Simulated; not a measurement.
A set of 12 reactions (ligand exchange), with CCSD(T)/CBS values in kJ/mol:

```
                                                           reaction     ΔE
                        `O[Si]1(F)CO1` + NH₃ → `N[Si]1(F)CO1` + H₂O   32.5
`CC(C)(C)[NH][In]([F])[F]` + HCl → `[F][In]([F])[Cl]` + `CC(C)(C)N`  -76.0
              `N[SiH]([SiH3])Cl` + `BO` → `BO[SiH]([SiH3])Cl` + NH₃  -29.2
                             `[MgH][Br]` + NH₃ → `[NH2][MgH]` + HBr  155.9
   `C[N](C)[Hf]([F])([F])[F]` + HI → `[F][Hf]([F])([F])[I]` + `CNC`  -76.6
           `C[CH2][GeH]([F])[Cl]` + HI → `[F][GeH]([Cl])[I]` + `CC`  -76.8
            `[OH][Al]([F])[SH]` + H₂Se → `[OH][Al]([F])[SeH]` + H₂S   -8.0
       `C[N](C)[Ga]([OH])[Cl]` + HCl → `[OH][Ga]([Cl])[Cl]` + `CNC`  -60.6
                `O[SiH2]C=S` + `[SiH3]S` → `O[SiH2]S[SiH3]` + `C=S`  -65.2
                 `C[Si](Cl)(Cl)C#N` + H–F → `C[Si](F)(Cl)C#N` + HCl  -43.2
                        `OC[SiH2][SiH3]` + NH₃ → `N[SiH2]CO` + SiH₄  -52.5
             `[F][Al]([Cl])[Cl]` + H₂S → `[SH][Al]([Cl])[Cl]` + H–F   60.9
```

Gas-phase electronic energies from the program, PBE0-D4/def2-TZVP geometries. CCSD(T)/CBS is the MP2 limit (def2-TZVPP, def2-QZVPP) plus CCSD(T) − MP2 in def2-TZVPP, frozen cores. This one scheme is used for every species. Functionals use def2-TZVPP. B3LYP here is the variant with VWN-RPA as its local correlation; programs differ in this. Elements past krypton have def2 core potentials. For Br, Ga, Ge, Hf, I, In, Mg, Se outer-core shells are correlated without core-valence functions, which leaves a few kJ/mol of doubt a bond. Scalar relativity is left out up to krypton. One conformer a species, not always the lowest.

(1) Give the mean, mean absolute and largest difference (level minus CCSD(T)/CBS, kJ/mol) for: r2SCAN-D4, ωB97X-V, ωB97M-V, B2PLYP, PBE, r2SCAN, B3LYP, MP2/def2-TZVPP, SCS-MP2/def2-TZVPP, CCSD(T)/def2-TZVPP, HF/def2-QZVPP, MP2/def2-QZVPP, MP2/CBS(def2), CCSD/CBS(def2). (Best estimate.)

The largest T1 diagnostic in the set is 0.016, for `C=S` (customary mark 0.02).

CCSD(T)/CBS is a level of theory with its own doubt, and the functionals carry their triple-zeta basis error, so these figures describe this set and don't rank the functionals.

Answers

(1) Computed: 
| level | mean | mean absolute | largest |
| --- | --- | --- | --- |
| r2SCAN-D4 | -1.1 | 4.9 | -10.5 |
| ωB97X-V | -1.1 | 3.6 | -12.1 |
| ωB97M-V | -1.8 | 4.0 | -11.7 |
| B2PLYP | -1.9 | 5.1 | -11.2 |
| PBE | -0.1 | 6.3 | 15.8 |
| r2SCAN | -1.5 | 5.7 | -12.7 |
| B3LYP | -2.6 | 7.3 | -19.0 |
| MP2/def2-TZVPP | -0.2 | 2.3 | -8.3 |
| SCS-MP2/def2-TZVPP | -0.8 | 2.9 | -10.0 |
| CCSD(T)/def2-TZVPP | 0.9 | 2.3 | 5.8 |
| HF/def2-QZVPP | -9.2 | 17.8 | -46.5 |
| MP2/def2-QZVPP | -0.8 | 2.7 | -7.9 |
| MP2/CBS(def2) | -1.1 | 3.7 | 8.1 |
| CCSD/CBS(def2) | -0.9 | 1.9 | -5.6 |

Wall times of runs on species here (2 to 18 atoms): PBE0-D4/def2-TZVPP single point (39 runs), 0.15 to 6.5 s each on 2 to 4 threads, plus one NVIDIA H100 GPU for 3 of the runs; wB97X-V/def2-TZVPP single point (39 runs), 0.4 to 16 s each on 2 to 4 threads, plus one NVIDIA H100 GPU for 3 of the runs; PBE0-D4/def2-TZVP relaxation (39 runs), 0.6 s to 2.4 min each on 2 to 4 threads, plus one NVIDIA H100 GPU for 6 of the runs; PBE0-D4/def2-TZVP vibrational analysis (33 runs), 0.8 s to 5.1 min each on 2 to 4 threads, plus one NVIDIA H100 GPU for 3 of the runs. They ran on various AMD EPYC, Arm Neoverse and Intel Xeon processors (where recorded). Some hosts and some GPUs were shared, and the program was a development build.
